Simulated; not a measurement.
Reactions of CH₃BF₂S (`CSB(F)F`).

Program: an electronic-structure code. Geometries: PBE0-D4/def2-TZVP. ΔE: electronic, gas phase. CCSD(T)/CBS adds triple-zeta CCSD(T) − MP2 to the extrapolated MP2 energy (def2 sets, frozen cores). This one scheme is used for every species. Functionals use def2-TZVPP. For Br, Ga, Ge outer-core shells are correlated without core-valence functions, which leaves a few kJ/mol of doubt a bond. Scalar relativity is left out up to krypton. Each species was taken in one conformer, which may not be the lowest.

```
                                                   reaction  PBE0-D4 (eV)  CCSD/CBS(def2) (eV)  CCSD(T)/CBS(def2) (eV)
`CSB(F)F` + `N#[C][GaH][Cl]` → `CSB(F)Cl` + `N#[C][GaH][F]`          0.92                 0.96                    0.92
                        `CSB(F)F` + HCl → `FB(F)Cl` + CH₃SH         -0.08                -0.11                   -0.09
            `CSB(F)F` + `[SiH3]Br` → `CSB(F)[SiH3]` + `FBr`          5.01                 5.23                    5.14
      `CSB(F)F` + `N[SiH](S)Cl` → `CN[SiH](S)Cl` + `FB(F)S`          0.29                 0.30                    0.30
  `CSB(F)F` + `O=C[CH2][GeH3]` → `O=CCB(F)F` + `C[S][GeH3]`          0.05                 0.04                    0.06
                    `CSB(F)F` + SiH₄ → `CSB(F)[SiH3]` + H–F          1.59                 1.67                    1.62
             `CSB(F)F` + `O[SiH3]` → `FB(F)O[SiH3]` + CH₃SH         -0.62                -0.74                   -0.69
                          `CSB(F)F` + NH₃ → `CSB(N)F` + H–F          0.33                 0.34                    0.33
                         `CSB(F)F` + H₂S → `FB(F)S` + CH₃SH          0.05                 0.05                    0.06
                     `CSB(F)F` + `C=N` → `C=NB(F)F` + CH₃SH          0.01                 0.00                    0.03
```

Largest T1 diagnostic: 0.015, for `N#[C][GaH][F]`.

Wall times of runs on species here (2 to 11 atoms): PBE0-D4/def2-TZVPP single point (25 runs), 0.15 to 5.5 s each on 2 to 4 threads; PBE0-D4/def2-TZVP vibrational analysis (20 runs), 1.2 s to 3.5 min each on 2 to 4 threads, plus one NVIDIA H100 GPU for one of the runs. They ran on various AMD EPYC, Arm Neoverse and Intel Xeon processors (where recorded). Some hosts and some GPUs were shared, and the program was a development build.
